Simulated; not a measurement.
This geometry of CH₄BCl₃O (10 atoms, charge 0, multiplicity 1) is a first-order saddle point.

Method: RKS B3LYP/def2-SVP.

```xyz
10
Properties=species:S:1:pos:R:3
B -0.003 -0.284 -0.092
Cl 0.089 0.003 2.207
Cl 1.381 0.581 -0.774
Cl -1.643 0.114 -0.647
O 0.256 -1.692 0.263
C -0.613 -2.778 -0.109
H -0.157 -3.698 0.277
H -1.618 -2.638 0.314
H -0.675 -2.826 -1.204
H 0.282 -1.333 1.425
```

Which two structures does it join? (They come from a converged band through this point; their orientation in space is the band's.)

Bonds broken: B1–Cl2, O5–H10. Bonds formed: Cl2–H10. CH4BCl3O becomes CH3BCl2O + ClH.

First end point:

```xyz
10
Properties=species:S:1:pos:R:3
B -0.069 -0.134 0.237
Cl 0.449 0.693 1.787
Cl 1.072 0.034 -1.166
Cl -1.830 0.148 -0.190
O 0.041 -1.702 0.677
C -0.456 -2.771 -0.166
H -0.136 -3.722 0.277
H -1.548 -2.703 -0.257
H 0.019 -2.624 -1.142
H -0.245 -1.770 1.605
```

Last end point:

```xyz
10
Properties=species:S:1:pos:R:3
B -0.114 -0.397 -0.946
Cl 0.534 -1.180 3.273
Cl 0.602 1.196 -0.716
Cl -0.740 -0.872 -2.531
O -0.166 -1.223 0.112
C -0.706 -2.547 0.106
H -0.096 -3.207 -0.530
H -0.681 -2.904 1.144
H -1.742 -2.543 -0.267
H 0.406 -0.875 2.016
```

How far does it lie above each of them?

73.6 kJ/mol above the first and 109.2 kJ/mol above the second. This is the barrier of this one path; another mechanism may lie lower. The orbitals stay closed-shell, which can raise the energy where a bond breaks towards radicals; this wasn't checked here.

Time of the run: 13 min on 4 threads of Intel(R) Xeon(R) Platinum 8259CL CPU @ 2.50GHz (Skylake/Cascade Lake) (shared host), peak memory 0.33 GiB.
